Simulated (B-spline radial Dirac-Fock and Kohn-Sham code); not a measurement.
**Scattering functions of Rf⁶⁷⁺**

System: rutherfordium as Rf⁶⁷⁺, configuration [Kr] 4d1 (predicted ground configuration).

The computed values come from a B-spline atomic structure program: configuration-average Dirac-Fock orbitals. f₀ is the Fourier transform of the spherical electron density, S the Waller-Hartree incoherent function, and s = sin θ/λ.

| s (Å⁻¹) | f₀ | S |
| --- | --- | --- |
| 0 | 37.000 | 0.000 |
| 0.04 | 36.989 | 0.011 |
| 0.05 | 36.982 | 0.017 |
| 0.06 | 36.974 | 0.025 |
| 0.08 | 36.954 | 0.045 |
| 0.09 | 36.942 | 0.057 |
| 0.11 | 36.914 | 0.084 |
| 0.13 | 36.879 | 0.118 |
| 0.16 | 36.818 | 0.178 |
| 0.19 | 36.743 | 0.250 |
| 0.23 | 36.625 | 0.364 |
| 0.28 | 36.447 | 0.535 |
| 0.33 | 36.236 | 0.736 |
| 0.4 | 35.886 | 1.065 |
| 0.48 | 35.415 | 1.501 |
| 0.58 | 34.727 | 2.123 |
| 0.7 | 33.773 | 2.961 |
| 0.84 | 32.513 | 4.023 |
| 1.01 | 30.830 | 5.377 |
| 1.21 | 28.730 | 6.986 |
| 1.46 | 26.082 | 8.941 |
| 1.75 | 23.183 | 11.070 |
| 2.1 | 20.135 | 13.405 |

f₀ starts at the number of electrons, 37. The sum of ⟨r²⟩ over the electrons is 0.9704 bohr².
